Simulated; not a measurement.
A geometry optimisation was started from the structure below. Ga(Me)3 (intended: SMILES [CH3][Ga]([CH3])[CH3]), reference geometry (rough xTB geometry).

```xyz
13

Ga    -0.0135     0.0047     0.0097
C     -1.4347    -1.4570    -0.1768
H     -1.1446    -2.1890    -0.9362
H     -2.3997    -1.0385    -0.4778
H     -1.5758    -2.0001     0.7619
C     -0.1611     1.7349    -1.0743
H      0.6216     1.7883    -1.8364
H     -0.0443     2.6126    -0.4317
H     -1.1268     1.8123    -1.5818
C      1.5851    -0.2742     1.2570
H      1.9881     0.6795     1.6094
H      2.3956    -0.8020     0.7456
H      1.3101    -0.8715     2.1314
```
Charge 0, spin multiplicity 1.

Method: PBE0/def2-TZVP, restricted.

After 28 energy evaluations the energy has fallen by 2.44 kcal/mol and the intended bonds are there. The end point (C1): very flat minimum (lowest mode 16 cm⁻¹; its symmetry is not resolved).

Final geometry:
```xyz
13

Ga    -0.0007     0.0021     0.0033
C     -1.3785    -1.4068    -0.1607
H     -1.3256    -1.8606    -1.1556
H     -2.3812    -0.9814    -0.0640
H     -1.2635    -2.2005     0.5791
C     -0.1570     1.6629    -1.0585
H      0.7944     1.9140    -1.5349
H     -0.4069     2.4986    -0.3964
H     -0.9287     1.6020    -1.8276
C      1.5347    -0.2536     1.2228
H      2.1628     0.6347     1.3056
H      2.1587    -1.0786     0.8642
H      1.1916    -0.5330     2.2228
```

Bonds are judged by distance (1.2 times the sum of covalent radii, 1.32 for bridging hydrogen, 1.5 where pieces are held stiffly; atoms across a flat four-ring of two O, N, S or halogen bridges, and doubly bridged s-block atoms, are not joined).
